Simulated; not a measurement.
Results of a calculation; reference values are marked as such.
Exchange energies: the exact (Fock) value of the Kohn-Sham orbitals and density-functional approximations, as 100 (|E| - |E exact|)/|E exact|, negative where the magnitude is too small. Species: No [Rn] 5f14 7s2; Kr3+ [Ar] 3d10 4s2 4p3; Mg [Ne] 3s2; O4+ [He] 2s2; No+ [Rn] 5f14 7s1. Code: a radial shooting solver on a logarithmic mesh with Libxc functionals. Model: non-relativistic Kohn-Sham, LDA (Slater exchange, Perdew-Wang correlation), spin-polarised, spherical densities, point nucleus. Every spin shell is full or empty, so the densities are truly spherical. Functionals are evaluated on that one density, not self-consistently.

functional             No      Kr3+        Mg       O4+       No+
exact (hartree)  -511.608  -92.6819  -15.9138  -5.91928  -511.515
LDA                 -3.35     -5.53     -8.49    -12.68     -3.35
B88                 +0.10     +0.10     +0.20     -0.13     +0.10
PBEsol              -1.58     -2.50     -3.55     -5.21     -1.58
PW91                +0.08     +0.05     +0.07     -0.60     +0.08
PW86                -0.42     +0.06     +0.86     +0.76     -0.43
WC                  -0.51     -0.94     -1.57     -2.97     -0.51
B86b                +0.03     +0.10     +0.33     -0.07     +0.02
G96                 +0.52     +0.37     +0.22     -0.10     +0.52
APBE                +0.24     +0.46     +0.89     +0.64     +0.24
revTPSS             -0.84     -0.78     -0.14     +0.31     -0.84
SCAN                +0.03     +0.27     +0.37     -0.36     +0.02
r2SCAN              -0.21     -0.01     +0.16     -0.45     -0.21
Tao-Mo              -0.78     -0.64     +0.21     +0.69     -0.78
MVS                 +0.05     +0.05     -0.10     -0.63     +0.05

Timing: 5 timed runs behind this took 0.05 to 0.26 s of wall time each (median 0.12 s), on one thread (processor not recorded).
